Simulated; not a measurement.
Nd(fmdH)3 (C3H9N6Nd). The state is a quartet with charge 0. Geometry PBE-D4/def2-SVP, basis def2-TZVP.

```tsv
atom	x (Å)	y (Å)	z (Å)
Nd1	-0.0300	0.0987	0.0016
N2	-1.8183	0.6895	1.5944
C3	-2.1401	-0.5882	1.8015
N4	-1.5562	-1.5266	1.0580
H5	-2.2884	1.3389	2.2285
H6	-2.8835	-0.8674	2.5916
H7	-1.8493	-2.4778	1.2891
N8	1.7497	1.7479	0.4461
C9	2.5414	0.8318	1.0061
N10	2.0565	-0.3896	1.2235
H11	2.2117	2.6453	0.2845
H12	3.5973	1.0833	1.2820
H13	2.7319	-1.0326	1.6419
N14	-0.9363	0.7824	-2.1883
C15	-0.3943	-0.2668	-2.8083
N16	0.4324	-1.0585	-2.1271
H17	-1.5820	1.3166	-2.7735
H18	-0.6352	-0.4818	-3.8808
H19	0.7928	-1.8451	-2.6710
```

```json
{"run": "A", "HOMO (eV)": "-7.23", "LUMO (eV)": "0.73"}
{"run": "B", "HOMO (eV)": "-6.15", "LUMO (eV)": "-0.90"}
{"run": "C", "HOMO (eV)": "-5.94", "LUMO (eV)": "-1.40"}
{"run": "D", "HOMO (eV)": "-5.17", "LUMO (eV)": "-2.69"}
{"run": "E", "HOMO (eV)": "-4.64", "LUMO (eV)": "-3.38"}
```

In the def2 sets Nd takes a core potential; there is no spin–orbit coupling. B3LYP takes the VWN-RPA correlation. With an open 4f shell the SCF may have ended on a state above the lowest.

HOMO and LUMO are taken over both spins.

The runs used B3LYP, BHLYP, PBE, PBE0, r2SCAN. Estimate which is which.

A BHLYP (50 % exact exchange); B PBE0 (25 % exact exchange); C B3LYP (20 % exact exchange); D r2SCAN (0 % exact exchange); E PBE (0 % exact exchange). Exact exchange lowers occupied and raises empty levels; among semilocal functionals meta-GGAs tend to open the gap a little, and such runs are hard to tell apart. The gap grows from 1.26 eV (PBE) to 7.96 eV (BHLYP).

Run times: 5 timed runs behind this (inputs of 19 atoms) needed 42 s to 3.3 min of wall time each (median 1.7 min), on 4 threads of AMD EPYC 9R45. Of these: PBE-D4/def2-TZVP single point, 42 s. Launch command: `dft run in.yaml --threads 4 --pin off --events-out ev --progress --plain --max-ram 6963MiB`. The hosts were shared, and the program was a development build.
